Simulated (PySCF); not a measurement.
Species: C2H10N2Si.
Structure used (PBE0-D3(BJ)/def2-SVP), in Å, numbered top down from 1:
```
atom  x, y, z in Å
C1    -2.2584   -0.4452   -0.3797
C2    -1.2360    0.6444   -0.0845
N3     0.0729    0.4105   -0.6500
Si4    1.3940   -0.3865    0.1243
N5     2.8565    0.2540   -0.5266
H6    -3.2401   -0.2047    0.0589
H7    -1.9285   -1.4141    0.0272
H8    -2.3974   -0.5720   -1.4657
H9    -1.1224    0.7522    1.0078
H10   -1.6263    1.6166   -0.4388
H11    0.0982    0.4670   -1.6635
H12    1.1185   -0.1759    1.5860
H13    1.5429   -1.8662   -0.0882
H14    3.6888   -0.3214   -0.5698
H15    3.0835    1.2379   -0.4411
```

Theory: core-valence-separated Tamm–Dancoff BHandHLYP/aug-pcX-1 (pcseg-1 on H, def2-SVPD on Si) in PySCF, non-relativistic, gas phase, PBE0-D3(BJ)/def2-SVP geometry. Absolute energies from this functional tend to lie a few eV below measured edges; no shift was applied.

The lowest roots of each edge with f over 0.003 (five at most, numbered afresh; weaker and dark ones are left out), with transition dipoles (au) in the frame of the coordinates:

```json
{"root": "1", "edge": "C", "E (eV)": "285.23", "μx": "-0.0290", "μy": "-0.0236", "μz": "-0.0089"}
{"root": "2", "edge": "C", "E (eV)": "285.90", "μx": "0.0215", "μy": "-0.0031", "μz": "-0.0573"}
{"root": "3", "edge": "C", "E (eV)": "285.98", "μx": "0.0382", "μy": "-0.0443", "μz": "0.0151"}
{"root": "4", "edge": "C", "E (eV)": "286.31", "μx": "0.0183", "μy": "-0.0459", "μz": "-0.0122"}
{"root": "5", "edge": "C", "E (eV)": "286.46", "μx": "0.0080", "μy": "-0.0201", "μz": "0.0008"}
{"root": "6", "edge": "N", "E (eV)": "398.93", "μx": "-0.0259", "μy": "-0.0082", "μz": "-0.0078"}
{"root": "7", "edge": "N", "E (eV)": "399.27", "μx": "0.0062", "μy": "-0.0031", "μz": "-0.0403"}
{"root": "8", "edge": "N", "E (eV)": "399.91", "μx": "0.0211", "μy": "-0.0521", "μz": "0.0068"}
{"root": "9", "edge": "N", "E (eV)": "400.07", "μx": "0.0045", "μy": "0.0378", "μz": "0.0013"}
{"root": "10", "edge": "N", "E (eV)": "400.33", "μx": "-0.0102", "μy": "0.0072", "μz": "0.0463"}
```

Q: What are the oscillator strengths?

A: f = (2/3) ΔE |μ|², with ΔE in hartree (27.2114 eV):

```tsv
root	ΔE (Eh)	|μ|² (au)	f	core hole on
1	10.4822	0.001477	0.010	C1
2	10.5066	0.003755	0.026	C1
3	10.5097	0.003650	0.026	C1
4	10.5218	0.002591	0.018	C2
5	10.5271	0.000469	0.003	C1
6	14.6604	0.000799	0.008	N5
7	14.6728	0.001672	0.016	N3
8	14.6963	0.003206	0.031	N5
9	14.7024	0.001451	0.014	N3
10	14.7117	0.002300	0.023	N5
```

Q: Molecules are fixed in this frame and the field points along z. What effective strengths 3 f cos²θ do the roots have (θ between field and μ)?

A: root 1 (C1): 0.002, root 2 (C1): 0.069, root 3 (C1): 0.005, root 4 (C2): 0.003, root 5 (C1): 0.000, root 6 (N5): 0.002, root 7 (N3): 0.048, root 8 (N5): 0.001, root 9 (N3): 0.000, root 10 (N5): 0.063. Averaged over all orientations cos²θ is 1/3, which gives f back.

One conformer stands for the species.

Cost: the PySCF run behind this (15 atoms in its input) took 22 s (wall time) on one thread of Arm Neoverse N1, with a peak memory of 0.89 GiB. The host was shared with other jobs.
